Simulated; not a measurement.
Reaction (formal exchange of groups at the Si–Si bond): `CC(F)[SiH2][SiH3]` + `[CH3][Al]([NH2])[OH]` → `[NH2][Al]([OH])[CH2][SiH3]` + `CC(F)[SiH3]`

Gas-phase electronic energies from the program, PBE0-D4/def2-TZVP geometries. CBS: MP2 limit from def2 TZ/QZ plus the TZ coupled-cluster correction, frozen cores. Functionals use def2-TZVPP. Each species was taken in one conformer, which may not be the lowest.

`CC(F)[SiH2][SiH3]`:

Cartesian coordinates in Å:
```
C 0.394 2.041 1.009
C 0.672 0.651 0.491
F 0.916 -0.199 1.580
Si -0.743 -0.110 -0.539
Si -0.307 -2.364 -0.981
H 0.250 2.731 0.173
H -0.508 2.057 1.625
H 1.232 2.402 1.610
H 1.590 0.654 -0.110
H -0.848 0.660 -1.811
H -2.022 0.047 0.209
H 1.035 -2.501 -1.611
H -0.334 -3.161 0.273
H -1.326 -2.909 -1.919
```

`[CH3][Al]([NH2])[OH]`:

```xyz
10

C     0.316   -1.156   -1.141
Al   -0.188   -0.002    0.335
N     0.254    1.713    0.372
O    -1.075   -0.683    1.617
H    -0.561   -1.651   -1.568
H     0.992   -1.948   -0.805
H     0.818   -0.610   -1.944
H     0.776    2.173   -0.357
H     0.033    2.369    1.102
H    -1.365   -0.205    2.391
```

`[NH2][Al]([OH])[CH2][SiH3]`:

```xyz
13

N    -1.484   -1.486   -0.305
Al   -0.769   -0.322    0.816
O    -0.939   -0.488    2.497
C     0.253    1.185    0.144
Si    1.583    0.724   -1.073
H    -2.036   -2.292   -0.063
H    -1.369   -1.436   -1.305
H    -1.397   -1.205    2.930
H     0.697    1.714    0.993
H    -0.432    1.886   -0.349
H     2.536   -0.250   -0.468
H     0.982    0.076   -2.273
H     2.374    1.895   -1.545
```

`CC(F)[SiH3]`:

Cartesian coordinates in Å:
```
C 1.258 -0.211 0.626
C 0.009 -0.681 -0.080
F -0.694 -1.548 0.769
Si -1.175 0.719 -0.587
H 1.013 0.369 1.518
H 1.873 -1.063 0.926
H 1.852 0.420 -0.041
H 0.282 -1.268 -0.966
H -0.476 1.607 -1.556
H -1.553 1.504 0.616
H -2.390 0.152 -1.225
```

```json
{"level": "PBE-D4", "ΔE (kcal/mol)": "1.4"}
{"level": "r2SCAN-D4", "ΔE (kcal/mol)": "-0.6"}
{"level": "ωB97M-V", "ΔE (kcal/mol)": "-2.6"}
{"level": "B2PLYP", "ΔE (kcal/mol)": "-1.7"}
{"level": "MP2/def2-TZVPP", "ΔE (kcal/mol)": "-3.4"}
{"level": "MP2/def2-QZVPP", "ΔE (kcal/mol)": "-3.4"}
{"level": "SCS-MP2/def2-QZVPP", "ΔE (kcal/mol)": "-3.5"}
{"level": "HF/CBS(def2)", "ΔE (kcal/mol)": "-3.5"}
```

What does CCSD(T)/CBS give? (Estimate.)

The calculation gave: -1.8 kcal/mol. The listed levels differ from it by 3.2, 1.2, -0.8, 0.1, -1.6, -1.6, -1.7, -1.7 kcal/mol.

Largest T1 diagnostic among the species: 0.012.

From PBE to PBE0 (25 % exact exchange), in def2-TZVPP and without D4, ΔE moves by −1.1 kcal/mol.

CCSD(T)/CBS has its own doubt, a few kJ/mol and more with outer-core shells, so smaller differences from it don't rank the levels.

Wall-clock times of runs on species here (10 to 14 atoms): PBE-D4/def2-TZVPP single point (4 runs), 2.7 to 3.7 s each; r2SCAN-D4/def2-TZVPP single point (4 runs), 4.1 to 7.5 s each; B97M-V/def2-TZVPP single point (3 runs), 7 to 15 s each; MP2/def2-QZVPP single point (4 runs), 17 to 37 s each; PBE0-D4/def2-TZVP relaxation (4 runs), 21 to 42 s each; CCSD(T)/def2-TZVPP single point (4 runs), 60 s to 12 min each. They ran on 2 to 4 threads of Arm Neoverse V1 or Arm Neoverse V2 (where recorded). Some hosts were shared, and the program was a development build.
